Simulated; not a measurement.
Polarisabilities and homonuclear dispersion coefficients (atomic units). Calculated with a radial shooting solver on a logarithmic mesh with Libxc functionals: scalar-relativistic Kohn-Sham, LDA (Slater exchange, VWN5 correlation), spin-polarised, spherical densities, finite nucleus; open shells are filled with parallel spins first (spin-orbit coupling, left out, can overturn this in heavy ions); Fermi nuclear charge, rms radius of each element as measured or else 0.836 A^(1/3) + 0.57 fm. Response by self-consistent Sternheimer equations with the Hartree and adiabatic LDA kernel, the relativistic mass of each level held fixed and spin-orbit coupling left out. For heavy and open-shell atoms this level of theory can miss by tens of per cent. "Uncoupled" leaves out the induced potential. Quadrupole and octupole values are given only where no p, d or f shell is open.

species,configuration,alpha1 (bohr^3),"alpha1, uncoupled",C6,recommended alpha1
I+,[Kr] 4d10 5s2 5p4,20.31,33.38,175.6,-
Cm+,[Rn] 5f7 7s2,63.43,115.0,750.1,-
Se,[Ar] 3d10 4s2 4p4,27.58,40.90,229.9,28.9 +/- 1
Gd,[Xe] 4f7 5d1 6s2,140.0,275.7,2109,158 +/- 20
Mo,[Kr] 4d5 5s1,71.27,124.0,741.4,87 +/- 6

Recommended values: Schwerdtfeger and Nagle, table of static dipole polarisabilities (2023 update), measured or computed.

Time and hardware: 5 timed runs behind this needed 2.2 to 5 s of wall time each (median 3.1 s), on one thread (processor not recorded).
